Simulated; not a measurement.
`[CH3][AlH][O][GaH2]` and `[CH3][AlH][S][GaH2]` differ in one element.

PBE0-D4/def2-TZVP geometries, multiplicity 1. Each molecule was computed in one conformer, which needn't be the lowest.

Scalar relativity is left out up to krypton.

| property | `[CH3][AlH][O][GaH2]` |
| --- | --- |
| HOMO energy (ωB97M-V/def2-TZVPP) / eV | -9.87 |
| HOMO energy (B3LYP/def2-TZVPP) / eV | -7.46 |
| LUMO energy (PBE0/def2-TZVPP) / eV | -1.15 |
| size of the dipole moment (ωB97M-V/def2-TZVPP) / D | 0.79 |
| HOMO energy (PBE/def2-TZVPP) / eV | -6.40 |
| HOMO–LUMO gap (B3LYP/def2-TZVPP) / eV | 6.01 |

(1) Give the same properties after the change, and the shifts. (An estimate is asked.)

Results:

(1) The calculation gave: 
```
                                          property  `[CH3][AlH][S][GaH2]`  shift
             HOMO energy (ωB97M-V/def2-TZVPP) / eV                  -9.98  -0.11
               HOMO energy (B3LYP/def2-TZVPP) / eV                  -7.60  -0.14
                LUMO energy (PBE0/def2-TZVPP) / eV                  -1.55  -0.40
size of the dipole moment (ωB97M-V/def2-TZVPP) / D                   0.88   0.09
                 HOMO energy (PBE/def2-TZVPP) / eV                  -6.75  -0.35
             HOMO–LUMO gap (B3LYP/def2-TZVPP) / eV                   5.80  -0.21
```

With PBE0 the HOMO falls by 0.21 eV and the LUMO falls by 0.40 eV, so the gap narrows by about 0.19 eV. PBE moves the HOMO by -0.35 eV and ωB97M-V by -0.11 eV. Dipoles are sizes alone; their direction can turn.

Positive LUMOs are unbound, so they and the gaps depend on the basis.

B3LYP here is the variant with VWN-RPA as its local correlation; programs differ in this.

Wall-clock times of runs on species here (10 atoms): PBE0-D4/def2-TZVPP single point (2 runs), 1.1 to 2.4 s each; B97M-V/def2-TZVPP single point (2 runs), 2.6 to 5 s each; wB97M-V/def2-TZVPP single point (2 runs), 4 to 7.5 s each; PBE0-D4/def2-TZVP relaxation (2 runs), 20 to 98 s each; PBE0-D4/def2-TZVP vibrational analysis (2 runs), 54 to 94 s each. They ran on 4 threads of AMD EPYC 9R14 or AMD EPYC 9R45. The hosts were shared with other jobs. The program was a development build.
